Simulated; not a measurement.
Reactions of BH7N2OSi, SMILES `NB(N)O[SiH3]`.

Calculated with an electronic-structure code (gas phase, PBE0-D4/def2-TZVP geometries, no zero-point term in ΔE). CCSD(T)/CBS adds triple-zeta CCSD(T) − MP2 to the extrapolated MP2 energy (def2 sets, frozen cores). This one scheme is used for every species. Functionals use def2-TZVPP. def2 core potentials past Kr. For Cd, Ge, In outer-core shells are correlated without core-valence functions, which leaves a few kJ/mol of doubt a bond. Scalar relativity is left out up to krypton. One conformer a species, not always the lowest.

| reaction | CCSD(T)/CBS(def2) (eV) |
| --- | --- |
| `NB(N)O[SiH3]` + H₂ → `NBN` + `O[SiH3]` | 0.91 |
| `NB(N)O[SiH3]` + `O=CO` → `NB(N)O` + `O=CO[SiH3]` | 0.16 |
| `NB(N)O[SiH3]` + `N[SiH](O)S` → `N[SiH](O)S[SiH3]` + `NB(N)O` | ? |
| `NB(N)O[SiH3]` + `CC(C)[O][Ge][Cl]` → `CC(C)OB(N)N` + `[SiH3][O][Ge][Cl]` | ? |
| `NB(N)O[SiH3]` + H₂O → `NB(N)O` + `O[SiH3]` | 0.14 |
| `NB(N)O[SiH3]` + `[CH3][In]([SH])[SH]` → `CB(N)O[SiH3]` + `[NH2][In]([SH])[SH]` | 0.59 |
| `NB(N)O[SiH3]` + `CBC(C)C` → `CB[SiH3]` + `CC(C)OB(N)N` | 1.85 |
| `NB(N)O[SiH3]` + `[OH][Cd][OH]` → `[OH][Cd][O][SiH3]` + `NB(N)O` | -0.11 |
| `NB(N)O[SiH3]` + `OBF` → `FBO[SiH3]` + `NB(N)O` | 0.11 |
| `NB(N)O[SiH3]` + `CN[SiH3]` → `CN[SiH2][SiH3]` + `NB(N)O` | ? |

Problem. Fill in the missing values. (Best estimate.)

Solution. Computed: `NB(N)O[SiH3]` + `N[SiH](O)S` → `N[SiH](O)S[SiH3]` + `NB(N)O`: +0.32 eV; `NB(N)O[SiH3]` + `CC(C)[O][Ge][Cl]` → `CC(C)OB(N)N` + `[SiH3][O][Ge][Cl]`: -0.06 eV; `NB(N)O[SiH3]` + `CN[SiH3]` → `CN[SiH2][SiH3]` + `NB(N)O`: +1.02 eV.

Largest T1 diagnostic: 0.017, for `[OH][Cd][OH]`.

Wall-clock times of runs on species here (2 to 18 atoms): PBE0-D4/def2-TZVPP single point (24 runs), 0.05 to 16 s each on 2 to 4 threads, plus one NVIDIA H100 GPU for 2 of the runs; PBE0-D4/def2-TZVP vibrational analysis (22 runs), 0.15 s to 4.8 min each on 2 to 4 threads, plus one NVIDIA H100 GPU for one of the runs. They ran on various AMD EPYC, Arm Neoverse and Intel Xeon processors (where recorded). Some hosts and some GPUs were shared, and the program was a development build.
